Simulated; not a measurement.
fac-CrBr3(py)3 (C₁₅H₁₅Br₃CrN₃), relaxed as a quartet with UKS PBE-D4/def2-SVP, starting from the GFN2-xTB geometry. Force threshold 0.03 eV/Å.

Single mean-field runs in def2-SVP are fitted with def2-universal-jkfit.

Start:

```xyz
37

Cr    1.684    0.240    0.639
Br    2.272    0.777    2.936
N     1.033   -0.191   -1.274
C    -0.269   -0.316   -1.575
C    -0.736   -0.553   -2.850
C     0.173   -0.676   -3.893
C     1.521   -0.559   -3.589
C     1.903   -0.321   -2.283
H    -0.970   -0.221   -0.753
H    -1.798   -0.640   -3.020
H    -0.160   -0.857   -4.902
H     2.277   -0.648   -4.352
H     2.952   -0.230   -2.037
Br    3.359   -1.527    0.491
N     0.139    1.734    0.645
C    -0.595    2.039    1.719
C    -1.559    3.029    1.734
C    -1.789    3.766    0.583
C    -1.017    3.474   -0.530
C    -0.075    2.467   -0.455
H    -0.383    1.494    2.626
H    -2.106    3.221    2.643
H    -2.530    4.550    0.560
H    -1.127    4.026   -1.450
H     0.550    2.265   -1.313
Br    3.160    1.980   -0.239
N     0.333   -1.319    1.309
C     0.209   -2.430    0.572
C    -0.545   -3.521    0.957
C    -1.212   -3.491    2.172
C    -1.072   -2.354    2.951
C    -0.297   -1.309    2.486
H     0.756   -2.469   -0.359
H    -0.590   -4.385    0.313
H    -1.803   -4.329    2.505
H    -1.543   -2.274    3.917
H    -0.147   -0.444    3.115
```

| step | energy (eV) | largest force component (eV/Å) | SCF passes |
| --- | --- | --- | --- |
| 1 | -258730.5617 | 0.802 | 52 |
| 2 | -258730.7863 | 0.337 | 31 |
| 3 | -258730.8559 | 0.229 | 27 |
| 4 | -258730.8678 | 0.124 | 25 |
| 5 | -258730.8699 | 0.041 | 25 |
| 6 | -258730.8704 | 0.014 | 25 |

Force components are those of the run's own axes.

End:

```xyz
37

Cr    1.6921    0.2524    0.6530
Br    2.2328    0.7937    2.9683
N     1.0148   -0.1947   -1.3313
C    -0.2969   -0.3233   -1.6260
C    -0.7580   -0.5944   -2.9187
C     0.1807   -0.7379   -3.9509
C     1.5420   -0.6080   -3.6433
C     1.9237   -0.3366   -2.3235
H    -0.9991   -0.2031   -0.7877
H    -1.8376   -0.6879   -3.1037
H    -0.1458   -0.9485   -4.9808
H     2.3169   -0.7131   -4.4160
H     2.9754   -0.2237   -2.0214
Br    3.3853   -1.4977    0.4379
N     0.1335    1.7782    0.6693
C    -0.6122    2.0472    1.7613
C    -1.5947    3.0448    1.7825
C    -1.8096    3.8112    0.6301
C    -1.0183    3.5519   -0.4975
C    -0.0589    2.5362   -0.4355
H    -0.3608    1.4730    2.6640
H    -2.1669    3.2195    2.7049
H    -2.5682    4.6087    0.6157
H    -1.1246    4.1377   -1.4218
H     0.6197    2.3387   -1.2772
Br    3.1652    1.9669   -0.2816
N     0.3578   -1.3426    1.3304
C     0.2492   -2.4664    0.5834
C    -0.5381   -3.5568    0.9664
C    -1.2348   -3.5009    2.1817
C    -1.1008   -2.3517    2.9704
C    -0.2926   -1.3034    2.5125
H     0.8567   -2.4979   -0.3313
H    -0.5825   -4.4437    0.3183
H    -1.8547   -4.3467    2.5162
H    -1.5995   -2.2617    3.9460
H    -0.0912   -0.4193    3.1360
```

By distances, no bond broke or formed. The bond that changes most is Cr1–N3, from 2.07 to 2.14 Å (atoms count from 1).

No frequencies were taken in this run, so the end may be a saddle point.

Hardware: 2 threads of AMD EPYC 7R13 on a shared host and a share (18 GiB) of an NVIDIA H100 80GB HBM3. Wall time 65 s, peak host memory 0.95 GiB.
